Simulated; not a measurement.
Isoelectronic series with 1 electrons, all held in the configuration 1s1, which need not be the ground one along the series. All-electron calculation, scalar-relativistic Kohn-Sham, r2SCAN, spin-unpolarised, spherical densities, finite nucleus; meta-GGA in the generalised Kohn-Sham scheme; Fermi nuclear charge, rms radius of each element as measured or else 0.836 A^(1/3) + 0.57 fm. Program: a radial shooting solver on a logarithmic mesh with Libxc functionals. Total energies (hartree) and orbital eigenvalues (eV) (* marks an orbital that is empty in some or all of the ions):

ion	E (hartree)	2p*	2s*	1s
Am94+	-5228.3940	-32164.87	-36202.07	-141534.0
Bk96+	-5495.3360	-33651.31	-38146.72	-148772.6
Es98+	-5772.7713	-35178.32	-40177.95	-156295.7
Md100+	-6061.5749	-36746.57	-42302.86	-164127.1
Lr102+	-6362.3636	-38356.73	-44527.48	-172283.3
Db104+	-6676.1541	-40009.51	-46860.41	-180791.9
Bh106+	-7003.6016	-41705.65	-49308.61	-189670.6
Mt108+	-7345.3355	-43445.94	-51879.15	-198936.4
Rg110+	-7702.6918	-45231.17	-54583.74	-208625.3

Time and hardware: 9 timed runs behind this took 0.02 s of wall time each, on one thread (processor not recorded).
